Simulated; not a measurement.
K3+, configuration [Ne] 3s2 3p4 (the NIST ground configuration). Calculated with a radial shooting solver on a logarithmic mesh with Libxc functionals: non-relativistic Kohn-Sham, LDA (Slater exchange, Perdew-Wang correlation), spin-polarised, spherical densities, point nucleus; open shells are filled with parallel spins first.

X-ray form factor f0, the Fourier transform of the density (f0(0) = 16):

sin(theta)/lambda (1/angstrom),f0 (electrons)
0.05,15.775
0.1,15.138
0.15,14.195
0.2,13.085
0.25,11.941
0.3,10.867
0.4,9.127
0.5,7.945
0.6,7.131
0.8,5.909
1,4.799
1.25,3.587
1.5,2.692
2,1.737

Run time: the run behind this needed 0.13 s (wall time) on one thread of Arm Neoverse N1. The host was shared, so the time is rough.
